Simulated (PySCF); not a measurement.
Identify the unknown among the candidates.

All candidates are C4H14N2Si2.

- NMR, other nuclei: isotropic shieldings of nuclei other than C and H, by class: 253 (1 N), 275 (1 N), 373 (1 Si), 416 (1 Si) ppm [GIAO PBE0/pcSseg-1]
- Rotational structure: rotational constants A, B, C: 1.567, 0.992, 0.701 GHz [GFN2-xTB]
- 13C NMR: chemical shifts (computed TMS as zero) by class: 147.4 (1 C), 142.3 (1 C), 41.0 (2 C) ppm [GIAO PBE0/pcSseg-1]
- Dipole: 1.06 D [PBE0/pcSseg-1]
- 1H NMR: chemical shifts (computed TMS as zero) by class: 6.84 (1 H), 6.62 (1 H), 6.40 (1 H), 5.20 (1 H), 5.16 (1 H), 4.95 (1 H), 2.51 (6 H), -0.52 (2 H) ppm [GIAO PBE0/pcSseg-1]

Gas-phase values; electronic properties from PySCF, density fitting. Levels stand in brackets. Isolated species at its GFN2-xTB geometry (one conformer only). GFN2-xTB frequencies show an imaginary mode (30i cm⁻¹), so this geometry is no minimum at that level. NMR values are class means; diastereotopic atoms form classes of their own.

Question: Which candidate is it?
A. `C=C[Si@@H]([SiH2]N)N(C)C`
B. `CC(C)(C)N1[SiH2]N[SiH2]1`
C. `CCN1[SiH2]CN[Si@H]1C`
D. `CC1([Si](N)(N)[SiH3])CC1`

Answer: A. It is `C=C[Si@@H]([SiH2]N)N(C)C`. Numbering: `[CH2:1]=[CH:2][Si@@H:3]([SiH2:4][NH2:5])[N:6]([CH3:7])[CH3:8]`. Its formula, C4H14N2Si2, gives 1 degree of unsaturation: 0 rings and 1 π bond in the structure found. 4 carbons fall into 3 classes; from least to most shielded: terminal =CH2 carbon [C1] (147.4 ppm), alkene CH carbon [C2] (142.3 ppm), N-methyl carbon [C7/C8] (41.0 ppm, 2 C). Hydrogen classes from least to most shielded: 1 H on a terminal =CH2 carbon, C1 (6.84 ppm), 1 H on an alkene CH carbon, C2 (6.62 ppm), 1 H on a terminal =CH2 carbon, C1 (6.40 ppm), 1 H on an SiH silicon, Si3 (5.20 ppm), 1 H on an SiH2 silicon, Si4 (5.16 ppm), 1 H on an SiH2 silicon, Si4 (4.95 ppm), 6 H on 2 N-methyl carbons, C7/C8 (2.51 ppm, a mean of values up to 0.9 ppm apart in this geometry), 2 H on a silicon-bound nitrogen, N5 (-0.52 ppm). The other shieldings belong to: 253 ppm, silicon-bound nitrogen [N6]; 275 ppm, silicon-bound nitrogen [N5]; 373 ppm, SiH silicon [Si3]; 416 ppm, SiH2 silicon [Si4]. The optimised geometry has point group C1 and is an asymmetric top.

The others, at the same levels:
- `CC(C)(C)N1[SiH2]N[SiH2]1` fails: it has 2 carbon classes against 3; its computed 13C shifts are 49.7 (1 C), 34.9 (3 C) ppm, 1H shifts are 5.83 (4 H), 1.26 (9 H), -0.51 (1 H) ppm and rotational constant A is 2.213 GHz (against 1.567 GHz).
- `CC1([Si](N)(N)[SiH3])CC1` fails: its computed 13C shifts are 24.0 (1 C), 11.7 (2 C), 10.7 (1 C) ppm, 1H shifts are 3.25 (3 H), 0.98 (3 H), 0.49 (2 H), 0.15 (4 H), 0.11 (2 H) ppm and rotational constant A is 1.753 GHz (against 1.567 GHz).
- `CCN1[SiH2]CN[Si@H]1C` fails: it has 4 carbon classes against 3; its computed 13C shifts are 41.2 (1 C), 27.4 (1 C), 20.3 (1 C), -0.1 (1 C) ppm, 1H shifts are 5.59 (1 H), 5.05 (1 H), 4.90 (1 H), 3.15 (1 H), 3.05 (1 H), 3.02 (1 H), 2.89 (1 H), 1.23 (3 H), 0.07 (3 H), 0.04 (1 H) ppm and smallest rotational constant is 0.861 GHz (against 0.701 GHz).

Each candidate is one conformer, not necessarily the lowest. Dipoles, sizes and rotational constants follow the conformer. The torsions of the flexible species, by atom-mapped SMILES:
- `[CH2:1]=[CH:2][Si@@H:3]([SiH2:4][NH2:5])[N:6]([CH3:7])[CH3:8]`: C1–C2–Si3–Si4 161°, C2–Si3–Si4–N5 -77°, C2–Si3–N6–C7 -37°, H–N5–Si4–Si3 46°, H–N5–Si4–Si3 -175°
- `[CH3:1][C:2]([CH3:3])([CH3:4])[N:5]1[SiH2:6][NH:7][SiH2:8]1`: C1–C2–N5–Si6 -38°
- `[CH3:1][C:2]1([Si:3]([NH2:4])([NH2:5])[SiH3:6])[CH2:7][CH2:8]1`: C1–C2–Si3–N4 180°, H–N4–Si3–C2 60°, H–N4–Si3–C2 -166°, H–N5–Si3–C2 -72°, H–N5–Si3–C2 63°

The conformers of `CCN1[SiH2]CN[Si@H]1C` aren't listed.

Time and hardware: 4 timed runs behind this (PBE0/pcSseg-1 NMR shielding; inputs of 22 atoms) took 62 to 84 s of wall time each, on one thread of various Arm Neoverse processors. The hosts were shared with other jobs, which can slow a run.
